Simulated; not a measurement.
Species: La4+. Configuration: [Kr] 4d10 5p5 4f2 (not the ground configuration). Method: scalar-relativistic Kohn-Sham, BLYP, spin-polarised, spherical densities, point nucleus; open shells are filled with parallel spins first (spin-orbit coupling, left out, can overturn this in heavy ions); computed with a radial shooting solver on a logarithmic mesh with Libxc functionals.

X-ray form factor f0, the Fourier transform of the density (f0(0) = 53):

sin(theta)/lambda (1/angstrom),f0 (electrons)
0.05,52.395
0.1,50.703
0.15,48.243
0.2,45.395
0.25,42.482
0.3,39.703
0.4,34.805
0.5,30.700
0.6,27.208
0.8,21.888
1,18.482
1.25,15.704
1.5,13.443
2,9.489

Time and hardware: the calculation behind this took 0.18 s (wall time) on one thread (processor not recorded).
